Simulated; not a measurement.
`CCB(N)N` + CH₃OH → `COB(N)N` + `CC`  (ligand exchange at a B–C bond)

Program: an electronic-structure code. Geometries: PBE0-D4/def2-TZVP. ΔE: electronic, gas phase. CCSD(T)/CBS is the MP2 limit (def2-TZVPP, def2-QZVPP) plus CCSD(T) − MP2 in def2-TZVPP, frozen cores. This one scheme is used for every species. Functionals use def2-TZVPP. One conformer a species, not always the lowest.

| level | ΔE (kcal/mol) |
| --- | --- |
| revPBE-D4 | -25.1 |
| BHLYP | -29.6 |
| LC-ωPBE | -27.2 |
| SCS-MP2/def2-QZVPP | -27.4 |

What does CCSD(T)/CBS give? (Best estimate.)

Computed: -26.8 kcal/mol. The listed levels differ from it by 1.7, -2.8, -0.4, -0.6 kcal/mol.

Largest T1 diagnostic among the species: 0.010.

From BLYP to BHLYP (50 % exact exchange), in def2-TZVPP and without D4, ΔE moves by −1.9 kcal/mol. In def2-TZVPP, CCSD(T) changes the Hartree–Fock value by +3.9 kcal/mol (the triples alone add +0.4 kcal/mol) and MP2 changes it by +3.9 kcal/mol.

CCSD(T)/CBS has its own doubt, a few kJ/mol and more with outer-core shells, so smaller differences from it don't rank the levels.

Wall times of runs on species here (6 to 14 atoms): revPBE-D4/def2-TZVPP single point (4 runs), 0.6 to 1.7 s each on 2 to 4 threads; CCSD(T)/def2-QZVPP single point (2 runs), 87 s to 4.8 min each on 2 threads. The processor was Arm Neoverse V2 (where recorded). Some hosts were shared, and the program was a development build.
